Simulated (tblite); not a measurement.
Method: GFN2-xTB as coded in tblite; computed harmonic values from a numerical Hessian at the method's own geometry, unscaled. The method is semi-empirical: single wavenumbers can be off by several per cent or more. Modes of hydrogen on silicon can be 10 to 20 % off. One conformer each. Thermal functions are those of the rigid rotor and harmonic oscillator, without mixing of conformers.

Question: Order these by their zero-point energy, highest first (kJ/mol).
A. `CCN[SiH2][C@@H](C)C(F)(F)F`
B. `C=NC([SiH3])([SiH3])CCF`
C. `CC[P@@](C)(=O)CCC#N`
D. `O=C(Cl)[C@H](C(C)C)C=C`
E. `F[SiH2]N(C[SiH3])C1CC1`

Answer: C (445.5), A (438.4), D (426.8), E (388.4), B (374.0).

| SMILES | atoms | mass (u) | symmetry number | modes under 300 cm⁻¹ | ZPE (kJ/mol) | S translation (J/(mol K)) | S rotation | S vibration | S | Cp |
| --- | --- | --- | --- | --- | --- | --- | --- | --- | --- | --- |
| CC[P@@](C)(=O)CCC#N | 21 | 145.07 | 1 | 11 | 445.5 | 170.9 | 124.0 | 159.3 | 454.2 | 183.4 |
| CCN[SiH2][C@@H](C)C(F)(F)F | 22 | 171.07 | 1 | 11 | 438.4 | 173.0 | 128.0 | 181.7 | 482.7 | 203.6 |
| C=C[C@H](C(=O)Cl)C(C)C | 20 | 146.05 | 1 | 9 | 426.8 | 171.0 | 124.8 | 144.1 | 439.9 | 169.7 |
| F[SiH2]N(C[SiH3])C1CC1 | 20 | 149.05 | 1 | 8 | 388.4 | 171.3 | 124.7 | 142.4 | 438.4 | 181.6 |
| C=NC([SiH3])([SiH3])CCF | 20 | 149.05 | 1 | 10 | 374.0 | 171.3 | 125.3 | 150.3 | 446.8 | 194.1 |

Entropies and Cp are for 298.15 K and 1 bar.

Timing: 3 of the runs behind this (GFN2-xTB harmonic vibrations; inputs of 20 to 22 atoms) took 0.94 to 1.8 s of wall time each, on one thread of Arm Neoverse N1 or Arm Neoverse V1. The hosts were shared, so the times are rough.
